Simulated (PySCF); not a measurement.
Computed with PBE0-D4/def2-TZVP (PySCF 2.14.0).

```python
import json, numpy as np
from pyscf import gto, dft
from fastk import lowrank_exchange
atoms = """
C     -1.706043    -0.085842     0.156436
C     -0.246416    -0.325205     0.344651
C      0.705386     0.355049    -0.292018
N      2.075163     0.253864    -0.086303
H     -2.226520    -0.989138    -0.179337
H     -1.883573     0.695073    -0.587064
H     -2.191422     0.228681     1.086842
H      0.045296    -1.092047     1.060806
H      0.427503     1.125182    -1.008114
H      2.637331     0.406929    -0.907979
H      2.365477    -0.574383     0.410852
"""
def scf(charge, spin, dm0=None):
    mol = gto.M(atom=atoms, basis='def2-tzvp', ecp={}, charge=charge, spin=spin, verbose=4, max_memory=5040)
    mf = dft.KS(mol, xc='pbe0').density_fit(auxbasis="def2-universal-jkfit")
    mf.disp = 'd4'
    mf.grids.level = 3
    mf.conv_tol = 1e-8
    mf.max_cycle = 60
    mf.kernel(dm0)
    if not mf.converged:
        mf = mf.newton().run(mf.mo_coeff, mf.mo_occ).undo_soscf()
    return mf
mf = scf(0, 0)
lowrank_exchange(mf)  # same exchange matrices as the stock routine, built faster for response steps
e, occ = np.ravel(mf.mo_energy), np.ravel(mf.mo_occ)
ev = 27.211386245988
occupied, empty = np.sort(e[occ > 0]) * ev, np.sort(e[occ == 0]) * ev
print("highest occupied levels (eV):", np.round(occupied[-6:], 3))
print("lowest empty levels (eV):", np.round(empty[:6], 3))
res = dict(converged=bool(mf.converged), energy=mf.e_tot, dispersion=float(mf.get_dispersion()) if mf.do_disp() else 0.0, nlc=bool(mf.do_nlc()), nao=mf.mol.nao, cycles=mf.cycles,
           occupied=occupied[-8:].tolist(), empty=empty[:8].tolist(), dipole=mf.dip_moment().tolist(), s2=float(mf.spin_square()[0]),
           mulliken=mf.mulliken_pop(verbose=3)[1].tolist(), meta_lowdin=mf.mulliken_meta(verbose=3)[1].tolist())
mf.grids = dft.gen_grid.Grids(mf.mol).set(level=1).build()  # coarser grid for the response steps
for singlet, n in ((True, 6), (False, 3)):
    td = mf.TDA(); td.singlet = singlet; td.nstates = n; td.conv_tol = 1e-4; td.kernel(); td.analyze(verbose=3)
    res["singlets" if singlet else "triplets"] = dict(e=(td.e * ev).tolist(), converged=np.ravel(td.converged).tolist(), f=td.oscillator_strength().tolist() if singlet else None)
dm = mf.make_rdm1()
res["vertical"] = []
for charge, spin in [(1, 1)]:
    ion = scf(charge, spin, np.array([dm / 2, dm / 2]) if dm.ndim == 2 else dm.sum(0))
    res["vertical"].append(dict(charge=charge, spin=spin, energy=ion.e_tot, converged=bool(ion.converged), s2=float(ion.spin_square()[0]), homo=float(np.ravel(ion.mo_energy)[np.ravel(ion.mo_occ) > 0].max() * ev)))
json.dump(res, open("result.json", "w"))
```

Output (fastk is a local helper that only speeds up exchange builds; the second block of atomic charges is the meta-Löwdin one):

```
nuclear repulsion = 117.326178029557
number of shells = 72
number of NR pGTOs = 240
number of NR cGTOs = 166
basis = def2-tzvp
ecp = {}

******** <class 'pyscf.df.df_jk.DFRKS'> ********
method = DFRKS
initial guess = minao
damping factor = 0
level_shift factor = 0
DIIS = <class 'pyscf.scf.diis.CDIIS'>
diis_start_cycle = 1
diis_space = 8
diis_damp = 0
SCF conv_tol = 1e-08
SCF conv_tol_grad = None
SCF max_cycles = 60
direct_scf = False
XC library pyscf.dft.libxc version 7.1.2
    S. Lehtola, C. Steigemann, M. J. T. Oliveira, and M. A. L. Marques,  SoftwareX 7, 1–5 (2018)
XC functionals = pbe0
    C. Adamo and V. Barone,  J. Chem. Phys. 110, 6158 (1999)
    M. Ernzerhof and G. E. Scuseria,  J. Chem. Phys. 110, 5029 (1999)
radial grids:
    Treutler-Ahlrichs [JCP 102, 346 (1995); DOI:10.1063/1.469408] (M4) radial grids

becke partition: Becke, JCP 88, 2547 (1988); DOI:10.1063/1.454033
grids dens level: 3
symmetrized grids: False
small_rho_cutoff = 0
Initial guess from minao.
tot grids = 124912
******** <class 'pyscf.df.df.DF'> ********
auxbasis = def2-universal-jkfit
Calc dispersion correction with DFTD4.
Parameters: xc=pbe0, atm=True
init E= -173.431962274288
  HOMO = -0.250955849259096  LUMO = -0.0376537174562053  gap/eV = 5.80425
cycle= 1 E= -173.078225935753  delta_E= 0.354  |g|= 0.41  |ddm|= 2.28
  HOMO = -0.144226244417318  LUMO = 0.0529462182326441  gap/eV = 5.36534
cycle= 2 E= -173.067404000406  delta_E= 0.0108  |g|= 0.465  |ddm|= 0.737
  HOMO = -0.208880640445727  LUMO = 0.043257381394074  gap/eV = 6.86103
cycle= 3 E= -173.121468427916  delta_E= -0.0541  |g|= 0.0573  |ddm|= 0.414
  HOMO = -0.21086364737873  LUMO = 0.0418657600570337  gap/eV = 6.87712
cycle= 4 E= -173.121884895282  delta_E= -0.000416  |g|= 0.0404  |ddm|= 0.067
  HOMO = -0.20947373881117  LUMO = 0.0433775918181163  gap/eV = 6.88044
cycle= 5 E= -173.122280708899  delta_E= -0.000396  |g|= 0.00506  |ddm|= 0.0292
  HOMO = -0.2096153675907  LUMO = 0.0433583232717442  gap/eV = 6.88376
cycle= 6 E= -173.12228527702  delta_E= -4.57e-06  |g|= 0.00221  |ddm|= 0.00425
  HOMO = -0.209656320586845  LUMO = 0.0432879161038189  gap/eV = 6.88296
cycle= 7 E= -173.122286293359  delta_E= -1.02e-06  |g|= 0.000239  |ddm|= 0.00146
  HOMO = -0.20963626336826  LUMO = 0.043310890997278  gap/eV = 6.88304
cycle= 8 E= -173.122286306545  delta_E= -1.32e-08  |g|= 8.47e-05  |ddm|= 0.000325
  HOMO = -0.209642044843015  LUMO = 0.0433071226755163  gap/eV = 6.88310
cycle= 9 E= -173.122286308171  delta_E= -1.63e-09  |g|= 1.99e-05  |ddm|= 8.21e-05
  HOMO = -0.209639699962963  LUMO = 0.0433090204687105  gap/eV = 6.88309
Extra cycle  E= -173.122286308104  delta_E= 6.77e-11  |g|= 2.66e-05  |ddm|= 3.95e-05
converged SCF energy = -173.122286308104
highest occupied levels (eV): [-11.294 -11.171 -10.607  -9.715  -9.39   -5.705]
lowest empty levels (eV): [1.178 1.389 1.896 2.012 3.343 3.549]
Calc dispersion correction with DFTD4.
Parameters: xc=pbe0, atm=True
Dipole moment(X, Y, Z, Debye):  0.91937, -0.59834, -0.79675
 ** Mulliken atomic charges  **
charge of    0C =     -0.33923
charge of    1C =     -0.17807
charge of    2C =     -0.03084
charge of    3N =     -0.45800
charge of    4H =      0.11858
charge of    5H =      0.11101
charge of    6H =      0.12048
charge of    7H =      0.09083
charge of    8H =      0.10446
charge of    9H =      0.23372
charge of   10H =      0.22704
 ** Mulliken atomic charges  **
charge of    0C =     -0.33788
charge of    1C =     -0.20391
charge of    2C =     -0.02592
charge of    3N =     -0.45886
charge of    4H =      0.11551
charge of    5H =      0.11284
charge of    6H =      0.11612
charge of    7H =      0.10105
charge of    8H =      0.11148
charge of    9H =      0.23704
charge of   10H =      0.23252
tot grids = 37968

******** <class 'pyscf.tdscf.rks.TDA'> for <class 'pyscf.df.df_jk.DFRKS'> ********
nstates = 6 singlet
deg_eia_thresh = 1.000e-03
wfnsym = None
conv_tol = 0.0001
eigh lindep = 1e-12
eigh level_shift = 0
eigh max_cycle = 100

Excitation energies (eV)
[5.64459102 6.26689795 6.4670119  6.89731782 7.76736779 7.94308586]

** Singlet excitation energies and oscillator strengths **
Excited State   1:      5.64459 eV    219.65 nm  f=0.0096
Excited State   2:      6.26690 eV    197.84 nm  f=0.0041
Excited State   3:      6.46701 eV    191.72 nm  f=0.0025
Excited State   4:      6.89732 eV    179.76 nm  f=0.4729
Excited State   5:      7.76737 eV    159.62 nm  f=0.0195
Excited State   6:      7.94309 eV    156.09 nm  f=0.0368

******** <class 'pyscf.tdscf.rks.TDA'> for <class 'pyscf.df.df_jk.DFRKS'> ********
nstates = 3 triplet
deg_eia_thresh = 1.000e-03
wfnsym = None
conv_tol = 0.0001
eigh lindep = 1e-12
eigh level_shift = 0
eigh max_cycle = 100

Excitation energies (eV)
[4.02362132 5.42218985 6.13909642]

** Triplet excitation energies and oscillator strengths **
Excited State   1:      4.02362 eV    308.14 nm  f=0.0000
Excited State   2:      5.42219 eV    228.66 nm  f=0.0000
Excited State   3:      6.13910 eV    201.96 nm  f=0.0000

nuclear repulsion = 117.326178029557
number of shells = 72
number of NR pGTOs = 240
number of NR cGTOs = 166
basis = def2-tzvp
ecp = {}

******** <class 'pyscf.df.df_jk.DFUKS'> ********
method = DFUKS
initial guess = minao
damping factor = 0
level_shift factor = 0
DIIS = <class 'pyscf.scf.diis.CDIIS'>
diis_start_cycle = 1
diis_space = 8
diis_damp = 0
SCF conv_tol = 1e-08
SCF conv_tol_grad = None
SCF max_cycles = 60
direct_scf = False
number electrons alpha = 16  beta = 15
XC library pyscf.dft.libxc version 7.1.2
    S. Lehtola, C. Steigemann, M. J. T. Oliveira, and M. A. L. Marques,  SoftwareX 7, 1–5 (2018)
XC functionals = pbe0
    C. Adamo and V. Barone,  J. Chem. Phys. 110, 6158 (1999)
    M. Ernzerhof and G. E. Scuseria,  J. Chem. Phys. 110, 5029 (1999)
radial grids:
    Treutler-Ahlrichs [JCP 102, 346 (1995); DOI:10.1063/1.469408] (M4) radial grids

becke partition: Becke, JCP 88, 2547 (1988); DOI:10.1063/1.454033
grids dens level: 3
symmetrized grids: False
small_rho_cutoff = 0
tot grids = 124912
******** <class 'pyscf.df.df.DF'> ********
auxbasis = def2-universal-jkfit
Calc dispersion correction with DFTD4.
Parameters: xc=pbe0, atm=True
init E= -173.121468291619
  alpha nocc = 16  HOMO = -0.209642484751903  LUMO = 0.0433070141726749
  beta  nocc = 15  HOMO = -0.345093396135205  LUMO = -0.20964248475191

WARN: HOMO -0.209642484751903 >= LUMO -0.20964248475191

cycle= 1 E= -172.789649822874  delta_E= 0.332  |g|= 0.255  |ddm|= 0.524
  alpha nocc = 16  HOMO = -0.559724217927698  LUMO = -0.251047620201703
  beta  nocc = 15  HOMO = -0.604173708561309  LUMO = -0.453418295876151
  HOMO = -0.559724217928  LUMO = -0.453418295876  gap/eV = 2.89273
cycle= 2 E= -172.791573539791  delta_E= -0.00192  |g|= 0.284  |ddm|= 0.469
  alpha nocc = 16  HOMO = -0.499855644779252  LUMO = -0.184888542228801
  beta  nocc = 15  HOMO = -0.580733308184904  LUMO = -0.380781449578365
  HOMO = -0.499855644779  LUMO = -0.380781449578  gap/eV = 3.24017
cycle= 3 E= -172.831583405237  delta_E= -0.04  |g|= 0.026  |ddm|= 0.172
  alpha nocc = 16  HOMO = -0.494498121198269  LUMO = -0.176661954445031
  beta  nocc = 15  HOMO = -0.573741404078996  LUMO = -0.371116781398037
  HOMO = -0.494498121198  LUMO = -0.371116781398  gap/eV = 3.35738
cycle= 4 E= -172.831813202587  delta_E= -0.00023  |g|= 0.0204  |ddm|= 0.0319
  alpha nocc = 16  HOMO = -0.495362150673508  LUMO = -0.176946443991813
  beta  nocc = 15  HOMO = -0.573081858566428  LUMO = -0.369530874461411
  HOMO = -0.495362150674  LUMO = -0.369530874461  gap/eV = 3.42404
cycle= 5 E= -172.832028888867  delta_E= -0.000216  |g|= 0.00844  |ddm|= 0.0159
  alpha nocc = 16  HOMO = -0.495680875324354  LUMO = -0.17648600042321
  beta  nocc = 15  HOMO = -0.573898369744732  LUMO = -0.369231317304433
  HOMO = -0.495680875324  LUMO = -0.369231317304  gap/eV = 3.44087
cycle= 6 E= -172.832063138534  delta_E= -3.42e-05  |g|= 0.00356  |ddm|= 0.00661
  alpha nocc = 16  HOMO = -0.496278091363493  LUMO = -0.17682091103087
  beta  nocc = 15  HOMO = -0.573964447724779  LUMO = -0.369075122973165
  HOMO = -0.496278091363  LUMO = -0.369075122973  gap/eV = 3.46137
cycle= 7 E= -172.832077069853  delta_E= -1.39e-05  |g|= 0.00138  |ddm|= 0.00501
  alpha nocc = 16  HOMO = -0.496398004768295  LUMO = -0.176885409592156
  beta  nocc = 15  HOMO = -0.574141518587747  LUMO = -0.369053707335972
  HOMO = -0.496398004768  LUMO = -0.369053707336  gap/eV = 3.46521
cycle= 8 E= -172.832079124149  delta_E= -2.05e-06  |g|= 0.00043  |ddm|= 0.00231
  alpha nocc = 16  HOMO = -0.496373273019337  LUMO = -0.176884588575692
  beta  nocc = 15  HOMO = -0.574155831409353  LUMO = -0.369033915481019
  HOMO = -0.496373273019  LUMO = -0.369033915481  gap/eV = 3.46508
cycle= 9 E= -172.832079336465  delta_E= -2.12e-07  |g|= 0.000175  |ddm|= 0.000777
  alpha nocc = 16  HOMO = -0.496358604679003  LUMO = -0.176873770378343
  beta  nocc = 15  HOMO = -0.574129314696507  LUMO = -0.369022525797277
  HOMO = -0.496358604679  LUMO = -0.369022525797  gap/eV = 3.46499
cycle= 10 E= -172.832079357406  delta_E= -2.09e-08  |g|= 8.57e-05  |ddm|= 0.000188
  alpha nocc = 16  HOMO = -0.496359130196026  LUMO = -0.176881378137864
  beta  nocc = 15  HOMO = -0.57413473191662  LUMO = -0.369028117223785
  HOMO = -0.496359130196  LUMO = -0.369028117224  gap/eV = 3.46485
cycle= 11 E= -172.832079364076  delta_E= -6.67e-09  |g|= 3.7e-05  |ddm|= 0.000118
  alpha nocc = 16  HOMO = -0.496357304410076  LUMO = -0.17687803419593
  beta  nocc = 15  HOMO = -0.574128887786677  LUMO = -0.369025964186783
  HOMO = -0.49635730441  LUMO = -0.369025964187  gap/eV = 3.46486
Extra cycle  E= -172.832079364537  delta_E= -4.6e-10  |g|= 3.83e-05  |ddm|= 5.14e-05
converged SCF energy = -172.832079364537  <S^2> = 0.76051459  2S+1 = 2.0104871
```

Cost: very roughly 2.1 core-minutes.
